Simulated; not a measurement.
Input:

Input:
```yaml
crystal:
  periodic: [false, false, false]
  atoms:
    - {symbol: Sc, position_ang: [1.94100191, -0.03320832, 0.01393223]}
    - {symbol: Sc, position_ang: [-1.93508069, 0.02324380, 0.00570357]}
    - {symbol: Cl, position_ang: [0.02597589, 1.57137849, 0.00651482]}
    - {symbol: Cl, position_ang: [3.21405779, -0.01667926, 1.85465479]}
    - {symbol: Cl, position_ang: [3.17030067, -0.07856153, -1.85522333]}
    - {symbol: Cl, position_ang: [-0.02021616, -1.58427349, 0.01422871]}
    - {symbol: Cl, position_ang: [-3.16973483, 0.02291308, 1.87148906]}
    - {symbol: Cl, position_ang: [-3.20229021, 0.06784701, -1.83875539]}
basis:
  gaussian:
    orbitals: def2-TZVP
hamiltonian:
  xc: b3lyp
  dispersion: d3bj
relax: {f_tol: 0.002, max_steps: 150}
```

Question: What final total energy does it print?

Answer: -4283.42512 Eh (B3LYP-D3(BJ)/def2-TZVP). The basis has 312 functions.
